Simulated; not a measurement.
Reactions of GaH5O2Si, SMILES `O[SiH2][GaH][OH]`.

Calculated with an electronic-structure code (gas phase, PBE0-D4/def2-TZVP geometries, no zero-point term in ΔE). CCSD(T)/CBS is the MP2 limit (def2-TZVPP, def2-QZVPP) plus CCSD(T) − MP2 in def2-TZVPP, frozen cores. This one scheme is used for every species. Functionals use def2-TZVPP. B3LYP here is the variant with VWN-RPA as its local correlation; programs differ in this. For Ga outer-core shells are correlated without core-valence functions, which leaves a few kJ/mol of doubt a bond. Scalar relativity is left out up to krypton. One conformer a species, not always the lowest.

```csv
reaction,B3LYP-D4 (eV),HF/CBS(def2) (eV),CCSD(T)/CBS(def2) (eV)
`O[SiH2][GaH][OH]` + `BN` → `BN[SiH2]O` + `[OH][GaH2]`,-0.40,-0.72,-0.46
`O[SiH2][GaH][OH]` + H–F → `[OH][GaH][F]` + `O[SiH3]`,-0.77,-1.21,-0.74
`O[SiH2][GaH][OH]` + `N[Si](O)(F)F` → `O[SiH2]N[Si](O)(F)F` + `[OH][GaH2]`,-0.62,-0.84,-0.63
`O[SiH2][GaH][OH]` → `[OH][GaH2]` + `O[SiH]`,2.02,1.81,2.06
`O[SiH2][GaH][OH]` + `[SiH3]S` → `O[SiH2][SiH2]S` + `[OH][GaH2]`,0.19,0.17,0.19
`O[SiH2][GaH][OH]` + NH₃ → `[NH2][GaH][SiH2]O` + H₂O,0.28,0.21,0.19
`O[SiH2][GaH][OH]` + SiH₄ → `O[SiH2][GaH][SiH3]` + H₂O,0.65,0.73,0.60
`O[SiH2][GaH][OH]` + `C[SiH](O)O` → `C[SiH](O)O[SiH2]O` + `[OH][GaH2]`,-1.20,-1.55,-1.22
`O[SiH2][GaH][OH]` + `N[Si](O)(O)O` → `O[SiH2]N[Si](O)(O)O` + `[OH][GaH2]`,-0.67,-0.90,-0.70
`O[SiH2][GaH][OH]` + HCl → `[OH][GaH][Cl]` + `O[SiH3]`,-1.13,-1.56,-1.16
```

Largest T1 diagnostic: 0.016, for `O[SiH]`.

Wall-clock times of runs on species here (2 to 14 atoms): PBE0-D4/def2-TZVPP single point (23 runs), 0.15 to 10 s each on 2 to 4 threads, plus one NVIDIA H100 GPU for 3 of the runs; PBE0-D4/def2-TZVP vibrational analysis (18 runs), 0.8 s to 2.7 min each on 2 to 4 threads, plus one NVIDIA H100 GPU for one of the runs. They ran on various AMD EPYC and Arm Neoverse processors (where recorded). Some hosts and some GPUs were shared with other jobs. The program was a development build.
